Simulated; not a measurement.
(HMg-mu-Me)2 (C2H8Mg2). Charge 0, multiplicity 1. Geometry PBE0-D4/def2-SVP, basis def2-TZVP.

| run | HOMO (eV) | LUMO (eV) |
| --- | --- | --- |
| A | -6.82 | -1.12 |
| B | -6.30 | -1.08 |
| C | -6.74 | -0.88 |
| D | -7.40 | -0.59 |
| E | -7.23 | -0.77 |
| F | -6.00 | -1.31 |

HSE06 is defined as in plane-wave codes, on full-range PBE exchange.

Task: The runs used HSE06, PBE0, r2SCAN, r2SCAN0, r2SCANh, revPBE. Estimate which is which.

Result: A HSE06 (range-separated); B r2SCAN (0 % exact exchange); C r2SCANh (10 % exact exchange); D r2SCAN0 (25 % exact exchange); E PBE0 (25 % exact exchange); F revPBE (0 % exact exchange). Exact exchange lowers occupied and raises empty levels; among semilocal functionals meta-GGAs tend to open the gap a little, and such runs are hard to tell apart. The gap grows from 4.69 eV (revPBE) to 6.81 eV (r2SCAN0).

Cost: 6 timed runs behind this (inputs of 12 atoms) took 3.2 to 7 s of wall time each (median 4.9 s), on 4 threads of Intel Xeon at 2.5 GHz. For example: PBE0-D4/def2-TZVP single point, 4.3 s. The hosts were shared with other jobs. The program was a development build.
